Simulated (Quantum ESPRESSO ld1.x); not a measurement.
Po+, 83 electrons, occupied as [Xe] 4f13 5d10 6s2 6p4 (not the ground configuration).

All-electron calculation, scalar-relativistic Kohn-Sham, LDA (Slater exchange, Perdew-Zunger correlation), spin-polarised, spherical densities, point nucleus; open shells are filled with parallel spins first. Program: ld1.x of Quantum ESPRESSO 7.5.

Energy parts (Ry):
| part | energy |
|---|---|
| total | -44348.262 |
| kinetic | 50499.900 |
| electron-nucleus | -110878.613 |
| Hartree | 16809.680 |
| exchange-correlation | -779.229 |

Orbitals (lengths in bohr, moments of r in powers of bohr; r(max) is where P^2 peaks; r(90%) holds 90 % of the orbital's charge):
| orbital | occ. | eigenvalue (Ry) | r(90%) | <1/r> | <r> | r(max) |
|---|---|---|---|---|---|---|
| 1s up | 1 | -6853.70 | 0.0285 | 105.3 | 0.01554 | 0.009478 |
| 1s down | 1 | -6853.69 | 0.0285 | 105.3 | 0.01554 | 0.009478 |
| 2s up | 1 | -1239.05 | 0.102 | 24.74 | 0.06540 | 0.05526 |
| 2s down | 1 | -1239.04 | 0.102 | 24.74 | 0.06540 | 0.05526 |
| 2p up | 3 | -1057.37 | 0.0975 | 21.53 | 0.05970 | 0.04624 |
| 2p down | 3 | -1057.36 | 0.0975 | 21.53 | 0.05969 | 0.04624 |
| 3s up | 1 | -302.710 | 0.248 | 9.161 | 0.1688 | 0.1559 |
| 3s down | 1 | -302.640 | 0.248 | 9.162 | 0.1688 | 0.1559 |
| 3p up | 3 | -251.011 | 0.256 | 8.236 | 0.1712 | 0.1566 |
| 3p down | 3 | -250.940 | 0.256 | 8.237 | 0.1711 | 0.1566 |
| 3d up | 5 | -199.875 | 0.240 | 7.716 | 0.1552 | 0.1275 |
| 3d down | 5 | -199.818 | 0.240 | 7.717 | 0.1552 | 0.1275 |
| 4s up | 1 | -72.0838 | 0.529 | 3.972 | 0.3693 | 0.3492 |
| 4s down | 1 | -71.9768 | 0.529 | 3.971 | 0.3694 | 0.3492 |
| 4p up | 3 | -55.0872 | 0.570 | 3.559 | 0.3943 | 0.3692 |
| 4p down | 3 | -54.9854 | 0.571 | 3.558 | 0.3944 | 0.3692 |
| 4d up | 5 | -35.9553 | 0.612 | 3.211 | 0.4121 | 0.3739 |
| 4d down | 5 | -35.8566 | 0.612 | 3.210 | 0.4122 | 0.3739 |
| 4f up | 7 | -14.9877 | 0.664 | 2.847 | 0.4225 | 0.3318 |
| 4f down | 6 | -14.8846 | 0.665 | 2.845 | 0.4229 | 0.3319 |
| 5s up | 1 | -14.1108 | 1.13 | 1.724 | 0.7979 | 0.7454 |
| 5s down | 1 | -14.0708 | 1.13 | 1.723 | 0.7986 | 0.7459 |
| 5p up | 3 | -9.14310 | 1.30 | 1.487 | 0.9038 | 0.8283 |
| 5p down | 3 | -9.11078 | 1.30 | 1.486 | 0.9042 | 0.8290 |
| 5d up | 5 | -3.59180 | 1.68 | 1.164 | 1.130 | 0.9735 |
| 5d down | 5 | -3.55951 | 1.67 | 1.166 | 1.128 | 0.9740 |
| 6s up | 1 | -2.07321 | 2.79 | 0.6653 | 1.939 | 1.722 |
| 6s down | 1 | -1.99988 | 2.79 | 0.6686 | 1.934 | 1.715 |
| 6p up | 3 | -1.10864 | 3.62 | 0.5122 | 2.475 | 2.133 |
| 6p down | 1 | -1.03131 | 3.68 | 0.5091 | 2.499 | 2.131 |

The highest occupied level is 6p down at -14.032 eV. The density falls to 0.001 e/bohr^3 at r = 4.33 bohr. Summed over all electrons, <r^2> = 64.53 bohr^2, which gives a Langevin (diamagnetic) susceptibility term of -51.1 x 10^-6 cm^3/mol. Spin moment in Bohr magnetons: 3.

Timing: the run behind this took 2.1 s on one thread (processor not recorded).
